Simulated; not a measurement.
One start relaxed at several levels (unnamed code in def2-TZVP; correlated levels with the program's default frozen cores; the program runs unrestricted): [BH3]+, multiplicity 2.

```xyz
4

B      0.0213    -0.0356    -0.0186
H     -1.1222    -0.0820    -0.2655
H      0.4410    -0.5325     0.9170
H      0.6600     0.6502    -0.6329
```
Charge +1, spin multiplicity 2.

CCSD(T) started from a stationary point reached with PBE0/def2-TZVP. Bonds are judged by distance (1.2 times the sum of covalent radii, 1.32 for bridging hydrogen, 1.5 where pieces are held stiffly; atoms across a flat four-ring of two O, N, S or halogen bridges, and doubly bridged s-block atoms, are not joined).

The multiplicity alone is fixed; the levels may sit in different spatial states.

```csv
level,first stationary point,lowering from it (kcal/mol),final structure,point group,B–H bonds (Å),lowest mode (cm⁻¹),"rough cost (core-s, shared machine)"
PBE,minimum,0.0,"same bonds, planar with angles of 69°, 146° and 146°",C2v,1.181 to 1.285,480,20
r2SCAN,minimum,0.0,"same bonds, planar with angles of 68°, 146° and 146°",C2v,1.173 to 1.275,469,20
B3LYP (VWN5),minimum,0.0,"same bonds, planar with angles of 70°, 145° and 145°",C2v,1.170 to 1.275,533,20
PBE0,minimum,0.0,"same bonds, planar with angles of 68°, 146° and 146°",C2v,1.174 to 1.276,534,20
CCSD(T),minimum,0.0,___,C2v,___,___,100 (from a pre-relaxed start)
```

Problem. Estimate the withheld CCSD(T) entries.

Solution. 
- CCSD(T), final structure: same bonds, planar with angles of 69°, 145° and 145°
- CCSD(T), B–H bonds (Å): 1.173 to 1.274
- CCSD(T), lowest mode (cm⁻¹): 569

No other multiplicity that converged ends lower.
PBE, B3LYP (VWN5), PBE0: At the end point <S²> = 0.75.
r2SCAN: At the end point <S²> = 0.76.
CCSD(T): At the end point <S²> of the reference = 0.76.
